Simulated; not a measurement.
Species: neutral palladium. Configuration: [Kr] 4d10. Calculated with a radial shooting solver on a logarithmic mesh with Libxc functionals: Dirac Kohn-Sham, LDA (Slater exchange, Perdew-Wang correlation), spin-unpolarised, spherical densities, point nucleus.

Radial electron density D(r) = 4 pi r^2 rho(r):

| r (bohr) | D(r) (e/bohr) |
|---|---|
| 0.001644 | 2.779 |
| 0.002158 | 4.424 |
| 0.002832 | 6.941 |
| 0.003747 | 10.81 |
| 0.004919 | 16.21 |
| 0.006456 | 23.50 |
| 0.008475 | 32.61 |
| 0.01112 | 42.77 |
| 0.0146 | 52.19 |
| 0.01916 | 58.26 |
| 0.02516 | 58.80 |
| 0.03328 | 54.38 |
| 0.04369 | 50.75 |
| 0.05734 | 54.85 |
| 0.07527 | 66.56 |
| 0.0988 | 73.82 |
| 0.1297 | 65.40 |
| 0.1702 | 51.12 |
| 0.2234 | 51.21 |
| 0.2956 | 58.70 |
| 0.388 | 47.37 |
| 0.5093 | 24.62 |
| 0.6685 | 15.61 |
| 0.8775 | 17.20 |
| 1.152 | 14.44 |
| 1.512 | 8.149 |
| 1.984 | 3.644 |
| 2.626 | 1.402 |
| 3.446 | 0.4707 |
| 4.524 | 0.1205 |
| 5.938 | 0.02097 |

D(r) has 4 maxima, at r = 0.0225, 0.0988, 0.298, 0.906 bohr, and minima at 0.0447, 0.193, 0.679 bohr, inside which lie 2.05, 11.14, 29.07 electrons.

Cost: the run behind this needed 0.17 s on one thread (processor not recorded).
